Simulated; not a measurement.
Neutral nobelium inside a hard spherical wall (all orbitals vanish at R), configuration held at [Rn] 5f14 7s2 and not refilled when levels cross. Method: scalar-relativistic Kohn-Sham, LDA (Slater exchange, Perdew-Wang correlation), spin-polarised, spherical densities, point nucleus; computed with a radial shooting solver on a logarithmic mesh with Libxc functionals. Eigenvalues in eV for spin up, with the zero of energy where the potential of the charges vanishes at infinity; a dash marks a level that is unbound or too diffuse for the functional's potential to be trusted. A positive occupied level is held by the wall or, in an anion where self-interaction has pushed it up, behind a barrier. The pressure on the wall is -dE/dV.

R (bohr)  E (hartree)  kinetic (hartree)    e(6s)    e(6p)   e(5f)   e(7s)  e(7p, empty)  e(6d, empty)  pressure (GPa)
free      -36574.8736          45505.681  -64.323  -25.861  -5.947  -4.345        -0.839        -0.411               0
20        -36574.8736          45505.681  -64.323  -25.861  -5.947  -4.345        -0.838        -0.410        < 0.0001
15        -36574.8736          45505.681  -64.322  -25.861  -5.946  -4.345        -0.816        -0.400        < 0.0001
6         -36574.8011          45506.137  -62.651  -24.239  -4.294  -2.399         3.746         1.810            4.86
5         -36574.6641          45506.808  -61.111  -22.794  -2.750   0.190         8.638         3.937            21.6
4         -36574.1887          45508.998  -57.737  -19.684   0.746   7.429        20.991         8.887             130
3.5       -36573.5103          45512.087  -54.247  -16.374   4.508  16.105        34.539        14.188             382
3         -36571.8730          45519.353  -47.846   -9.849  11.670  33.912        60.218        24.347            1320
2.5       -36567.3560          45538.262  -34.956    4.834  26.380  74.274        113.68        46.284            5590
2         -36552.6755          45594.678   -3.981   44.020  59.420  177.16        240.00        101.91           30700
1.5       -36491.6667          45810.939   101.14   181.45  148.44  490.14        601.31        279.76          258000

Run times: 11 timed runs behind this took 0.35 to 0.46 s of wall time each (median 0.38 s), on one thread (processor not recorded).
